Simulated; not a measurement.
Species: C2H2Br2, charge 0, singlet. C2H2Br2 (1,1-dibromoethene, SMILES C=C(Br)Br).
B3LYP-D3(BJ)/def2-TZVP minimum from the program:
```xyz
6

C     -2.0165    -0.2430     0.0022
C     -0.7047    -0.0849     0.0008
Br     0.4975    -1.5473     0.1308
Br     0.1155     1.6212    -0.1314
H     -2.6746     0.6110    -0.0733
H     -2.4527    -1.2288     0.0789
```
Charge 0, spin multiplicity 1.

Quantity: atomisation energy (electronic, to ground-state atoms), in kJ/mol. UHF or UKS for unpaired electrons; spin-orbit terms are left out. Correlated methods leave the cores frozen (noble-gas shells, and filled d and f shells in the p block). No relativity. CBS(X,Y): correlation extrapolated as X^-3, Hartree-Fock from the larger set (Q,5: extrapolated as (X+1)exp(-9√X)). A bracket is a step between two methods taken in the basis named. Double hybrids freeze cores in their MP2 part. For partners of very few electrons the exact lower level stands in for a higher one. Spin-orbit terms, left out, reach several kcal/mol for Br and I, and more for heavier atoms. The restricted determinant of C2H2Br2 (C=C(Br)Br, singlet) is unstable towards broken spin symmetry in at least one set run.

CCSD(T)/CBS(cc-pVQZ,cc-pV5Z) + [CCSDT(Q) - CCSD(T)]/cc-pVDZ gives 2067.4 kJ/mol.

Question: What does PBE/def2-TZVPD give here, and how do the other levels compare?

Answer: PBE gives 2149.8 kJ/mol, 82.4 kJ/mol above it. Differences of the others: B3LYP/def2-TZVPD -32.3; wB97M-V/def2-TZVPD -5.3; B2PLYP/def2-TZVPD -30.5; CCSD(T)/CBS(cc-pVQZ,cc-pV5Z) -2.3 kJ/mol.
